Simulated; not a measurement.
All-electron atom: Mn5+ in [He] 2s2 2p5 3s2 3p6 3d3 (not the ground configuration).

All-electron calculation, scalar-relativistic Kohn-Sham, PBEsol, spin-polarised, spherical densities, finite nucleus; open shells are filled with parallel spins first; Fermi nuclear charge, rms radius 3.7057 fm. Program: a radial shooting solver on a logarithmic mesh with Libxc functionals.

Energy parts (eV):
total: -30663.809
kinetic: 31009.186
electron-nucleus: -71352.259
Hartree: 10955.319
exchange-correlation: -1276.055

Orbitals (lengths in bohr, moments of r in powers of bohr):
| orbital | occ. | eigenvalue (eV) | <r> |
|---|---|---|---|
| 1s up | 1 | -6577.433 | 0.06092 |
| 1s down | 1 | -6573.578 | 0.06089 |
| 2s up | 1 | -868.6439 | 0.2759 |
| 2s down | 1 | -860.1615 | 0.2760 |
| 2p up | 3 | -760.8378 | 0.2426 |
| 2p down | 2 | -751.8068 | 0.2428 |
| 3s up | 1 | -172.4449 | 0.8008 |
| 3s down | 1 | -167.6266 | 0.8065 |
| 3p up | 3 | -140.4312 | 0.8222 |
| 3p down | 3 | -135.6093 | 0.8307 |
| 3d up | 3 | -89.1813 | 0.8502 |
| 3d down | 0 | -84.3015 | 0.8710 |

The highest occupied level is 3d up at -89.181 eV. The spin density at the nucleus is -1.764 e/bohr^3 (1s -4.714, 2s 1.035, 3s 1.915). The electron density at the nucleus is 1.329e+04 e/bohr^3 (large components only). The density falls to 0.001 e/bohr^3 at r = 2.31 bohr. Spin moment in Bohr magnetons: 4.

Timing: the calculation behind this took 0.15 s of wall time on one thread (processor not recorded).
